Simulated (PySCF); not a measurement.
The aim was a calculation of CH₂O₂, triplet, at a GFN2-xTB geometry (a higher spin typed on purpose: for a closed-shell molecule this is an excited state) with DF-MP2/def2-SVP (PySCF).

The PySCF input:
```python
from pyscf import gto, scf, mp

mol = gto.Mole()
mol.atom = '''
    O     0.93107233   -0.68512136    0.14532413
    C    -0.34029659   -0.20068467    0.15120953
    O    -0.74004118    0.98528945   -0.12249991
    H     1.48032613   -0.31091522   -0.56896195
    H    -0.96679586   -0.88632150   -0.52088892
'''
mol.basis = 'def2-svp'
mol.spin = 2
mol.verbose = 4
mol.build()

mf = scf.UHF(mol)
mf = mf.density_fit(auxbasis='def2-universal-jkfit')
mf.kernel()

pt = mp.MP2(mf, frozen=[1, 2, 3])
pt.kernel()
print('E(MP2) = %.10f' % pt.e_tot)
```

What the program printed (banner, timings and long lists left out):

```
PySCF version 2.14.0

[INPUT] verbose = 4
[INPUT] num. atoms = 5
[INPUT] num. electrons = 24
[INPUT] charge = 0
[INPUT] spin (= nelec alpha-beta = 2S) = 2
[INPUT] symmetry False subgroup None
[INPUT] Mole.unit = angstrom
[INPUT] Symbol           X                Y                Z      unit          X                Y                Z       unit  Magmom
[INPUT]  1 O      0.931072330000  -0.685121360000   0.145324130000 AA    1.759471705861  -1.294691732490   0.274622804991 Bohr   0.0
[INPUT]  2 C     -0.340296590000  -0.200684670000   0.151209530000 AA   -0.643067356223  -0.379239063699   0.285744599124 Bohr   0.0
[INPUT]  3 O     -0.740041180000   0.985289450000  -0.122499910000 AA   -1.398475151100   1.861927213923  -0.231491280184 Bohr   0.0
[INPUT]  4 H      1.480326130000  -0.310915220000  -0.568961950000 AA    2.797410960737  -0.587544613759  -1.075182260798 Bohr   0.0
[INPUT]  5 H     -0.966795860000  -0.886321500000  -0.520888920000 AA   -1.826979393763  -1.674904893314  -0.984337400120 Bohr   0.0

nuclear repulsion = 67.5901643114766
number of shells = 24
number of NR pGTOs = 86
number of NR cGTOs = 52
basis = def2-svp
ecp = {}

******** <class 'pyscf.df.df_jk.DFUHF'> ********
method = DFUHF
initial guess = minao
damping factor = 0
level_shift factor = 0
DIIS = <class 'pyscf.scf.diis.CDIIS'>
diis_start_cycle = 1
diis_space = 8
diis_damp = 0
SCF conv_tol = 1e-09
SCF conv_tol_grad = None
SCF max_cycles = 50
direct_scf = False
number electrons alpha = 13  beta = 11
Set gradient conv threshold to 3.16228e-05
******** <class 'pyscf.df.df.DF'> ********
auxbasis = def2-universal-jkfit
init E= -188.710508470569

cycle= 1 E= -188.302875468556  delta_E= 0.408  |g|= 0.48  |ddm|=  1.8
cycle= 2 E= -188.397683585256  delta_E= -0.0948  |g|= 0.353  |ddm|=  0.6
cycle= 3 E= -188.450470989823  delta_E= -0.0528  |g|= 0.0867  |ddm|= 0.273
cycle= 4 E= -188.467732785619  delta_E= -0.0173  |g|= 0.0679  |ddm|= 0.161
cycle= 5 E= -188.477749326871  delta_E= -0.01  |g|= 0.0418  |ddm|= 0.131
cycle= 6 E= -188.483203741929  delta_E= -0.00545  |g|= 0.0243  |ddm|= 0.11
cycle= 7 E= -188.485051893814  delta_E= -0.00185  |g|= 0.0126  |ddm|= 0.0705
cycle= 8 E= -188.485604236755  delta_E= -0.000552  |g|= 0.00696  |ddm|= 0.0403
cycle= 9 E= -188.485783322186  delta_E= -0.000179  |g|= 0.00405  |ddm|= 0.0217
cycle= 10 E= -188.485853962009  delta_E= -7.06e-05  |g|= 0.00199  |ddm|= 0.0155
cycle= 11 E= -188.485871405512  delta_E= -1.74e-05  |g|= 0.00121  |ddm|= 0.00722
cycle= 12 E= -188.485877717249  delta_E= -6.31e-06  |g|= 0.00096  |ddm|= 0.00337
cycle= 13 E= -188.485882203394  delta_E= -4.49e-06  |g|= 0.000839  |ddm|= 0.00276
cycle= 14 E= -188.485888245193  delta_E= -6.04e-06  |g|= 0.000646  |ddm|= 0.00441
cycle= 15 E= -188.485893548562  delta_E= -5.3e-06  |g|= 0.00043  |ddm|= 0.00551
cycle= 16 E= -188.4858960622  delta_E= -2.51e-06  |g|= 0.000232  |ddm|= 0.00481
cycle= 17 E= -188.485896574436  delta_E= -5.12e-07  |g|= 9.36e-05  |ddm|= 0.00254
cycle= 18 E= -188.485896615722  delta_E= -4.13e-08  |g|= 3.42e-05  |ddm|= 0.000724
cycle= 19 E= -188.485896618177  delta_E= -2.46e-09  |g|= 1.93e-05  |ddm|= 0.00012
cycle= 20 E= -188.485896619029  delta_E= -8.51e-10  |g|= 1.27e-05  |ddm|= 4.58e-05
Extra cycle  E= -188.485896619321  delta_E= -2.92e-10  |g|= 9.94e-06  |ddm|= 1.64e-05
converged SCF energy = -188.485896619321  <S^2> = 2.0126376  2S+1 = 3.0084133

******** <class 'pyscf.mp.dfump2.DFUMP2'> ********
nocc = (np.int64(10), np.int64(8)), nmo = (49, 49)
frozen orbitals [1, 2, 3]
E(DFUMP2) = -188.868699507712  E_corr = -0.382802888391385
E(SCS-DFUMP2) = -188.854732686097  E_corr = -0.368836066775823
E_corr(same-spin) = -0.104454691492891
E_corr(oppo-spin) = -0.278348196898494
E(MP2) = -188.8686995077
```

Question: What went wrong, and how is it mended?

Answer: The frozen orbitals were listed from 1, but PySCF counts from 0. The run ends without an error, but with the wrong result: -188.86870 Eh against -188.92490 Eh for the correct input (35.27 kcal/mol). Signs: MP2 correlation energy -0.3828 Eh in place of -0.4390 Eh. Mend: frozen=3.
```diff
-pt = mp.MP2(mf, frozen=[1, 2, 3])
+pt = mp.MP2(mf, frozen=3)
 pt.kernel()
```
